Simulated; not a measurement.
Zr37+, configuration [He] 2s1.

Calculated with a radial shooting solver on a logarithmic mesh with Libxc functionals: scalar-relativistic Kohn-Sham, exchange-only B88, spin-polarised, spherical densities, finite nucleus; open shells are filled with parallel spins first (spin-orbit coupling, left out, can overturn this in heavy ions); Fermi nuclear charge, rms radius 4.2694 fm.

Energy parts (eV):
| part | energy |
|---|---|
| total | -48956.965 |
| kinetic | 51096.511 |
| electron-nucleus | -101183.670 |
| Hartree | 1930.264 |
| exchange | -800.070 |

Orbitals (lengths in bohr, moments of r in powers of bohr):
| orbital | occ. | eigenvalue (eV) | <r> | <1/r> | <r^4> |
|---|---|---|---|---|---|
| 1s up | 1 | -21080.56 | 0.03684 | 41.44 | 8.558e-06 |
| 1s down | 1 | -21069.39 | 0.03683 | 41.44 | 8.537e-06 |
| 2s up | 1 | -5091.960 | 0.1504 | 10.08 | 0.001156 |
| 2p up | 0 | -4937.243 | 0.1285 | 9.785 | 0.0007460 |
| 3s up | 0 | -2204.200 | 0.3443 | 4.387 | 0.02616 |
| 3d up | 0 | -2132.577 | 0.2754 | 4.244 | 0.01218 |

The highest occupied level is 2s up at -5092.0 eV. The density falls to 0.001 e/bohr^3 at r = 0.48 bohr. For comparison, the ionisation energy in NIST's Atomic Spectra Database is 5146.9 eV (theoretical). In exact Kohn-Sham theory the highest level is minus the ionisation energy, but local and semilocal functionals leave it too shallow, through self-interaction and a potential that decays too fast; potentials with the right tail come closer. The spin density at the nucleus is 4278 e/bohr^3 (1s 9, 2s 4269).

The calculation behind this took 0.08 s of wall time on one thread (processor not recorded).
